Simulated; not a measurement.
Cost and result for the atomization energy of C$_{2}$H$_{5}$AlOS, SMILES `[CH3][AlH][C](=O)S` (10 atoms, 9 bonds).

Z-matrix (Å, degrees):
```
C
Al 1 1.947
H 1 1.096 2 111.4
H 1 1.093 2 112.0 3 -120.5
H 1 1.096 2 111.4 3 119.0
C 2 2.023 1 118.9 3 -59.1
H 2 1.581 1 125.2 3 120.9
S 6 1.818 2 118.6 1 -0.3
O 6 1.202 2 122.6 1 179.8
H 8 1.343 6 95.5 2 0.0
```

Charge 0, multiplicity 1. The structure was optimised at the PBE0-D4/def2-TZVP level. It is one conformer, not always the lowest. Program: an electronic-structure code. All runs use 4 threads of an Arm Neoverse V1 on a shared host. Times are those of one run each, without the atoms' runs, and a repeat can differ threefold. Electronic energies, without spin–orbit coupling; frozen cores. CCSD(T)/CBS adds CCSD(T) − MP2 in def2-TZVPP to the MP2 limit, and its time is that of the two runs behind it. T1 = 0.016. B3LYP takes the VWN-RPA correlation (the form of Gaussian; ORCA's B3LYP/G).

CCSD(T)/CBS is a level of theory with its own doubt, some kJ/mol a heavy atom from the limit and from the frozen cores, so smaller differences don't rank the functionals.

```csv
level,functions,wall time
PBE-D4/def2-TZVPP (with forces),247,2.5 s
PBE0-D4/def2-TZVPP,247,3.1 s
B3LYP-D4/def2-TZVPP (with forces),247,4.5 s
r2SCAN-D4/def2-TZVPP (with forces),247,5 s
B2PLYP/def2-TZVPP,247,6 s
ωB97X-V/def2-TZVPP,247,8 s
ωB97M-V/def2-TZVPP (with forces),247,12 s
MP2/def2-QZVPP,461,21 s
CCSD(T)/def2-TZVPP,247,120 s
CCSD(T)/CBS(def2),–,2.3 min
```

(1) What atomization energy does each give, and how far from CCSD(T)/CBS? (Estimate.)

Results:

(1) The calculation gave: 
| level | atomization (kJ/mol) | difference from CCSD(T)/CBS | per bond |
| --- | --- | --- | --- |
| PBE-D4/def2-TZVPP (with forces) | 3659.0 | 101.7 | 11.3 |
| PBE0-D4/def2-TZVPP | 3564.6 | 7.3 | 0.8 |
| B3LYP-D4/def2-TZVPP (with forces) | 3555.6 | -1.7 | -0.2 |
| r2SCAN-D4/def2-TZVPP (with forces) | 3589.0 | 31.7 | 3.5 |
| B2PLYP/def2-TZVPP | 3515.9 | -41.4 | -4.6 |
| ωB97X-V/def2-TZVPP | 3569.3 | 12.0 | 1.3 |
| ωB97M-V/def2-TZVPP (with forces) | 3574.5 | 17.2 | 1.9 |
| MP2/def2-QZVPP | 3588.0 | 30.7 | 3.4 |
| CCSD(T)/def2-TZVPP | 3454.6 | -102.7 | -11.4 |
| CCSD(T)/CBS(def2) | 3557.3 | 0.0 | 0.0 |

From PBE to PBE0 (25 % exact exchange), in def2-TZVPP and without D4, the atomization energy moves by −91.2 kJ/mol: exact exchange takes away binding that semilocal exchange gives to molecules. In def2-TZVPP, CCSD(T) changes the Hartree–Fock value by +956.1 kJ/mol (the triples alone add +70.6 kJ/mol) and MP2 changes it by +1028.5 kJ/mol; breaking electron pairs costs correlation energy, which Hartree–Fock lacks. The D4 term adds +34.6 kJ/mol with B3LYP and +18.3 kJ/mol with PBE0; it sums over pairs of atoms, weighted by their polarisabilities, and B3LYP, whose exchange is more repulsive, gets the larger term.
